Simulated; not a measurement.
The numbers below are computed, except where a source is named.
Removal energies from the lawrencium ion Lr3+, [Rn] 5f14, by Delta-SCF beside the eigenvalue of the level emptied. Level of theory: scalar-relativistic Kohn-Sham, r2SCAN, spin-polarised, spherical densities, finite nucleus; meta-GGA in the generalised Kohn-Sham scheme; Fermi nuclear charge, rms radius of each element as measured or else 0.836 A^(1/3) + 0.57 fm (a radial shooting solver on a logarithmic mesh with Libxc functionals). Open shells are filled with parallel spins first.

removed from          final configuration  Delta-SCF (eV)  -eigenvalue (eV)
5f                              [Rn] 5f13          46.298            37.752
6p                          [Hg] 5f14 6p5          62.760            56.238
6s            [Xe] 4f14 5d10 5f14 6s1 6p6          105.42            97.961
5d             [Xe] 4f14 5d9 5f14 6s2 6p6          196.48            186.98

Cost: 5 timed runs behind this took 0.36 to 0.67 s of wall time each (median 0.45 s), on one thread (processor not recorded).
